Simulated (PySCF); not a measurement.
**Relativistic terms along the 6-electron series**

Hartree-Fock calculated with PySCF 2.14 for the closed shells 1s1/2, 2s1/2, 2p1/2, each ion in its own even-tempered s, p basis with a Gaussian nucleus. DC is four-component Dirac-Coulomb; Gaunt and Breit enter at first order (for levels, after relaxing the spinors in their mean field); X2C-1e keeps the bare 1/r₁₂; QED is absent.

```csv
ion,E(DC) (hartree),X2C-1e − DC (hartree),Gaunt (hartree),Breit (hartree)
Se²⁸⁺,-1652.454,0.1859,0.8644,0.8204
Mo³⁶⁺,-2576.191,0.3471,1.684,1.597
In⁴³⁺,-3567.700,0.5501,2.744,2.601
La⁵¹⁺,-4924.525,0.8718,4.447,4.216
Gd⁵⁸⁺,-6323.031,1.253,6.465,6.131
Hf⁶⁶⁺,-8187.123,1.841,9.516,9.030
Au⁷³⁺,-10077.609,2.533,12.98,12.33
Ac⁸³⁺,-13266.015,3.951,19.58,18.62
No⁹⁶⁺,-18485.340,7.114,32.19,30.68
```

With what power of Z does each term grow between Z = 42 and Z = 102?

X2C-1e − DC: 3.40; Gaunt: 3.33; Breit: 3.33. One-electron relativistic terms scale as Z⁴α² at low Z and faster as Zα grows; two-electron ones (picture change, Gaunt, Breit) as Z³α².

Time and hardware: 9 timed runs behind this took 82 s to 3.1 min of wall time each (median 1.7 min), on one thread of various AMD EPYC, Arm Neoverse and Intel Xeon processors. The hosts were shared with other jobs, which can slow a run.
